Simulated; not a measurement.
Rf2.5+, configuration [Rn] 5f14 6d0.5 7s1 (fractional occupations, a model configuration). All-electron calculation, scalar-relativistic Kohn-Sham, r2SCAN, spin-unpolarised, spherical densities, finite nucleus; meta-GGA in the generalised Kohn-Sham scheme; Fermi nuclear charge, rms radius 5.95 fm (estimated from 0.836 A^(1/3) + 0.57 fm). Program: a radial shooting solver on a logarithmic mesh with Libxc functionals.

Normalised radial functions P(r) = r R(r), r in bohr:

r	5d	6d
0.0008995	0.0000	0.0000
0.001431	0.0001	0.0000
0.002294	0.0005	0.0001
0.003648	0.0016	0.0004
0.005801	0.0051	0.0014
0.009301	0.0167	0.0047
0.01479	0.0507	0.0142
0.02371	0.1416	0.0397
0.03772	0.3264	0.0914
0.05998	0.5523	0.1540
0.09617	0.4679	0.1280
0.1529	-0.2915	-0.0865
0.2432	-0.8024	-0.2150
0.39	0.3681	0.1369
0.6202	1.4217	0.3098
0.9943	0.7686	-0.2586
1.581	0.1276	-0.7302
2.515	0.0052	-0.6127
4.032	0.0000	-0.2259
6.413	0.0000	-0.0262

5d: eigenvalue -195.53 eV, 2 radial nodes at r = 0.132, 0.351 bohr, <r> = 0.689 bohr, 90 % of the charge inside 0.998 bohr. 6d: eigenvalue -21.623 eV, 3 radial nodes at r = 0.131, 0.340, 0.835 bohr, <r> = 2.18 bohr, 90 % of the charge inside 3.29 bohr.

The run behind this took 0.19 s (wall time) on one thread (processor not recorded).
